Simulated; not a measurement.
Minus the highest occupied eigenvalue as an estimate of the ionisation energy, Rn80+ to Rn85+. The LB94 potential has the -1/r tail that LDA and GGA lack but no energy functional. Calculated with a radial shooting solver on a logarithmic mesh with Libxc functionals: Dirac Kohn-Sham, LB94 model potential, spin-unpolarised, spherical densities, finite nucleus; open shells fill j = l - 1/2 first; Fermi nuclear charge, rms radius 5.6915 fm.

species  configuration   HOMO  -e(HOMO) (eV)  <r> (bohr)  IE, NIST (eV)    kind
Rn80+     [He] 2s2 2p2  2p1/2          26356      0.0492          26310  theory
Rn81+     [He] 2s2 2p1  2p1/2          26837      0.0488          26830  theory
Rn82+         [He] 2s2  2s1/2          27551      0.0601          27490  theory
Rn83+         [He] 2s1  2s1/2          27935      0.0599        27903.1  theory
Rn84+             [He]  1s1/2         111121      0.0150       110846.3  theory
Rn85+              1s1  1s1/2         112647      0.0149         112842  theory

Reference values: NIST Atomic Spectra Database (exp. = measured, semi-emp. = semi-empirical, theory = theoretical value adopted there). Spin polarisation and multiplet splitting are left out.

Beside tabulated values, note that spin-unpolarised runs miss the spin-polarisation part of the exchange energy of open shells.

Cost: 6 timed runs behind this took 0.02 to 0.04 s of wall time each (median 0.04 s), on one thread (processor not recorded).
